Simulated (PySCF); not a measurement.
Isomers of C8H6O, mass 118.042 u with the commonest isotopes. Level of theory: PBE0-D3(BJ)/def2-SVP geometry optimisation, gas phase (PySCF 2.14.0). One conformer each, none proved a minimum here; rigid rotors.

Task: Order these by rotational constant B, largest first.
A. `[CH:1]#[C:2]/[CH:3]=[CH:4]\[c:5]1[cH:6][cH:7][cH:8][o:9]1` with C3–C4–C5–C6 -1°
B. `[CH:1]#[C:2][CH:3]=[C:4]=[C:5]([C:6]#[CH:7])[O:8][CH3:9]` with C4–C5–O8–C9 -2°
C. benzofuran, `c1cc2c(occ2)cc1`

Result: C (1666 MHz), A (1091 MHz), B (1005 MHz).

Task: Order these by rotational constant A, largest first.
A. benzofuran (`c1ccc2occc2c1`)
B. `[CH:1]#[C:2][CH:3]=[C:4]=[C:5]([C:6]#[CH:7])[O:8][CH3:9]` with C4–C5–O8–C9 -2°
C. `[CH:1]#[C:2]/[CH:3]=[CH:4]\[c:5]1[cH:6][cH:7][cH:8][o:9]1` with C3–C4–C5–C6 -1°

Result: C (4033 MHz), A (3932 MHz), B (2257 MHz).

Task: Order these by rotational constant C, largest first.
A. `[CH:1]#[C:2][CH:3]=[C:4]=[C:5]([C:6]#[CH:7])[O:8][CH3:9]` with C4–C5–O8–C9 -2°
B. `[CH:1]#[C:2]/[CH:3]=[CH:4]\[c:5]1[cH:6][cH:7][cH:8][o:9]1` with C3–C4–C5–C6 -1°
C. `o1ccc2c1cccc2` (benzofuran)

Result: C (1170 MHz), B (858.5 MHz), A (752.1 MHz).

```csv
SMILES,point group,Ia (u·Å²),Ib (u·Å²),Ic (u·Å²),κ,μa (D),μb (D),μc (D)
C#C/C=C\c1ccco1,Cs,125.31,463.33,588.65,-0.85,0.72,0.56,0.00
C#CC=C=C(C#C)OC,C1,223.88,503.01,671.97,-0.66,0.70,0.74,0.23
c1ccc2occc2c1,Cs,128.53,303.40,431.92,-0.64,0.33,0.61,0.00
```

Cost: 3 timed runs behind this (PBE0-D3(BJ)/def2-SVP geometry optimisation; inputs of 15 atoms) took 51 to 55 s of wall time each, on one thread of AMD EPYC 9R45 or Intel Xeon Platinum 8488C (where recorded). Some hosts were shared with other jobs, which can slow a run.
